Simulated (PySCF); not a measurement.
C₃H₉Bi, triplet, at the geometry of the source list (a higher spin typed on purpose: for a closed-shell molecule this is an excited state) (core potentials on Bi); PySCF with B3LYP/def2-SV(P).

A correct input:

Here is a job for PySCF.
```python
from pyscf import gto, scf, dft

mol = gto.Mole()
mol.atom = '''
    Bi    0.005800    0.003200    1.292100
    C    -1.071400   -1.562400    0.048200
    H    -0.352000   -2.102400   -0.550800
    H    -1.781100   -1.075000   -0.605300
    H    -1.596700   -2.259900    0.688900
    C    -0.824400    1.709800    0.043800
    H    -0.244600    1.816800   -0.860500
    H    -0.787400    2.637800    0.599900
    H    -1.851100    1.492600   -0.216800
    C     1.898100   -0.144800    0.042600
    H     1.860800    0.570300   -0.765100
    H     1.974600   -1.141500   -0.369100
    H     2.769500    0.055400    0.652100
'''
mol.basis = 'def2-sv(p)'
mol.ecp = {'Bi': 'def2-sv(p)'}
mol.charge = 0
mol.spin = 2
mol.verbose = 4
mol.build()

mf = dft.UKS(mol)
mf.xc = 'b3lyp'
mf.kernel()
```

It converges to -334.12615 Eh.

Edit:
```diff
-mf = dft.UKS(mol)
+mf = dft.RKS(mol)
 mf.xc = 'b3lyp'
```

Predict the outcome of the edited job.

A restricted method was typed for an open shell. The run ends without an error, but with the result of another method (restricted open-shell): -334.12480 Eh against -334.12615 Eh for the correct input (0.85 kcal/mol).

Edit:
```diff
 mol.atom = '''
-    Bi    0.005800    0.003200    1.292100
-    C    -1.071400   -1.562400    0.048200
-    H    -0.352000   -2.102400   -0.550800
-    H    -1.781100   -1.075000   -0.605300
-    H    -1.596700   -2.259900    0.688900
-    C    -0.824400    1.709800    0.043800
-    H    -0.244600    1.816800   -0.860500
-    H    -0.787400    2.637800    0.599900
-    H    -1.851100    1.492600   -0.216800
-    C     1.898100   -0.144800    0.042600
-    H     1.860800    0.570300   -0.765100
-    H     1.974600   -1.141500   -0.369100
-    H     2.769500    0.055400    0.652100
+Bi    0.00580000    0.00320000    1.29210000
+C    -1.07140000   -1.56240000    0.04820000
+H    -1.78110000   -1.07500000   -0.60530000
+H    -1.59670000   -2.25990000    0.68890000
+C    -0.82440000    1.70980000    0.04380000
+H    -0.24460000    1.81680000   -0.86050000
+H    -0.78740000    2.63780000    0.59990000
+H    -1.85110000    1.49260000   -0.21680000
+C     1.89810000   -0.14480000    0.04260000
+H     1.86080000    0.57030000   -0.76510000
+H     1.97460000   -1.14150000   -0.36910000
+H     2.76950000    0.05540000    0.65210000
 '''
```

Predict the outcome of the edited job.

The line of atom 3 (H) was lost. The program stops before any SCF cycle: `RuntimeError: Electron number 49 and spin 2 are not consistent`.

Edit:
```diff
 mf = dft.UKS(mol)
-mf.xc = 'b3lyp'
+mf0 = mf
+mf = mf0.density_fit(auxbasis='def2-universal-jkfit')
+mf0.xc = 'b3lyp'
 mf.kernel()
```

Predict the outcome of the edited job.

xc was set on the first object after density_fit() had made a second one. The run ends without an error, but with the wrong result: -332.61189 Eh against -334.12615 Eh for the correct input (950.2 kcal/mol). Signs: functional in use LDA,VWN in place of b3lyp.

Edit:
```diff
 mol.atom = '''
-    Bi    0.005800    0.003200    1.292100
-    C    -1.071400   -1.562400    0.048200
-    H    -0.352000   -2.102400   -0.550800
-    H    -1.781100   -1.075000   -0.605300
-    H    -1.596700   -2.259900    0.688900
-    C    -0.824400    1.709800    0.043800
-    H    -0.244600    1.816800   -0.860500
-    H    -0.787400    2.637800    0.599900
-    H    -1.851100    1.492600   -0.216800
-    C     1.898100   -0.144800    0.042600
-    H     1.860800    0.570300   -0.765100
-    H     1.974600   -1.141500   -0.369100
-    H     2.769500    0.055400    0.652100
+Bi    0.00580000    0.00320000    1.29210000
+C    -1.07140000   -1.56240000    0.04820000
+H    -0.35200000   -2.10240000   -0.55080000
+H    -1.78110000   -1.07500000   -0.60530000
+Hh    -1.59670000   -2.25990000    0.68890000
+C    -0.82440000    1.70980000    0.04380000
+H    -0.24460000    1.81680000   -0.86050000
+H    -0.78740000    2.63780000    0.59990000
+H    -1.85110000    1.49260000   -0.21680000
+C     1.89810000   -0.14480000    0.04260000
+H     1.86080000    0.57030000   -0.76510000
+H     1.97460000   -1.14150000   -0.36910000
+H     2.76950000    0.05540000    0.65210000
 '''
```

Predict the outcome of the edited job.

The element symbol of atom 5 was typed as Hh. The program stops before any SCF cycle: `RuntimeError: Unsupported atom symbol HH`.

Edit:
```diff
 mf.xc = 'b3lyp'
+mf.grids.level = 0
 mf.kernel()
```

Predict the outcome of the edited job.

grids.level = 0 is too coarse. The run ends without an error, but with the wrong result: -334.10254 Eh against -334.12615 Eh for the correct input (14.82 kcal/mol). Signs: electrons on the grid 49.995 in place of 50.000.
